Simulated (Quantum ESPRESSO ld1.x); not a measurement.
The potassium ion K16+, 3 electrons, occupied as [He] 2s1 (the NIST ground configuration). Method: non-relativistic Kohn-Sham, BLYP, spin-unpolarised, spherical densities, point nucleus; without spin polarisation the odd electron is poorly described; computed with ld1.x of Quantum ESPRESSO 7.5.

Normalised radial functions P(r) = r R(r), r in bohr:

r             1s       2s
0.004699  0.6992   0.2327
0.006267  0.9052   0.3010
0.008359  1.1602   0.3853
0.01115   1.4676   0.4862
0.01499   1.8344   0.6048
0.01999   2.2254   0.7274
0.02666   2.6161   0.8410
0.03556   2.9499   0.9179
0.04743   3.1472   0.9156
0.06326   3.1202   0.7794
0.08438   2.8070   0.4561
0.1125    2.2198  -0.0757
0.1501    1.4796  -0.7590
0.2002    0.7861  -1.4223
0.2692    0.2997  -1.8123
0.359     0.0779  -1.7018
0.4788    0.0118  -1.1691
0.6386    0.0009  -0.5521
0.8518    0.0000  -0.1635
1.136     0.0000  -0.0261

1s: eigenvalue -4378.7 eV, 0 radial nodes, <r> = 0.0808 bohr, 90 % of the charge inside 0.144 bohr. 2s: eigenvalue -995.90 eV, 1 radial node at r = 0.109 bohr, <r> = 0.338 bohr, 90 % of the charge inside 0.516 bohr.

Timing: the run behind this took 1.2 s of wall time on one thread (processor not recorded).
